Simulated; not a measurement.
The numbers below are computed, except where a source is named.
All-electron atom: Pm2+ in [Xe] 4f5. Code: a radial shooting solver on a logarithmic mesh with Libxc functionals. Model: scalar-relativistic Kohn-Sham, LDA (Slater exchange, Perdew-Wang correlation), spin-polarised, spherical densities, point nucleus; open shells are filled with parallel spins first (spin-orbit coupling, left out, can overturn this in heavy ions).

Local quantities along the radius. ELF = 1/(1 + alpha^2) is the electron localisation function; alpha = (tau - tau_W)/tau_unif compares the Pauli kinetic energy density with that of the uniform gas (summed over spins). tau is taken from the large components.

```
   r/bohr * ELF (the largest magnitude, 0.999, reaches the edge; | marks zero)
0.0008229 |                                                      *
0.0009427 |                                                      *
 0.001089 |                                                      *
 0.001247 |                                                      *
 0.001441 |                                                      *
  0.00165 |                                                      *
 0.001906 |                                                      *
 0.002184 |                                                      *
 0.002522 |                                                      *
 0.002889 |                                                      *
 0.003337 |                                                      *
 0.003823 |                                                      *
 0.004415 |                                                      *
 0.005058 |                                                      *
 0.005842 |                                                      *
 0.006693 |                                                      *
 0.007729 |                                                      *
 0.008855 |                                                      *
  0.01023 |                                                     *
  0.01172 |                                                     *
  0.01353 |                                                    *
   0.0155 |                                                  *
  0.01776 |                                              *
  0.02051 |                                        *
   0.0235 |                               *
  0.02714 |                       *
  0.03109 |                  *
  0.03591 |                 *
  0.04114 |                    *
  0.04751 |                           *
  0.05444 |                                  *
  0.06287 |                                       *
  0.07203 |                                        *
  0.08318 |                                      *
   0.0953 |                               *
   0.1101 |                      *
   0.1261 |                  *
   0.1456 |                    *
   0.1668 |                            *
   0.1927 |                                    *
   0.2208 |                                        *
   0.2549 |                                       *
   0.2921 |                             *
   0.3346 |                *
   0.3865 |           *
   0.4428 |                   *
   0.5113 |                                  *
   0.5858 |                                       *
   0.6766 |                                      *
   0.7751 |                               *
   0.8952 |                     *
    1.026 |                *
    1.184 |                   *
    1.357 |                           *
    1.567 |                                  *
    1.795 |                                    *
    2.074 |                                 *
    2.376 |                         *
    2.744 |             *
    3.143 |    *
     3.63 |*
    4.159 *
    4.803 *
    5.503 *
```

On this mesh the ELF has minima near r = 0.036, 0.13, 0.39, 1.0 bohr, which separate the shells, and maxima near 0.072 (0.75), 0.22 (0.75), 0.59 (0.73), 1.8 (0.68).

Cost: the run behind this needed 0.34 s of wall time on one thread (processor not recorded).
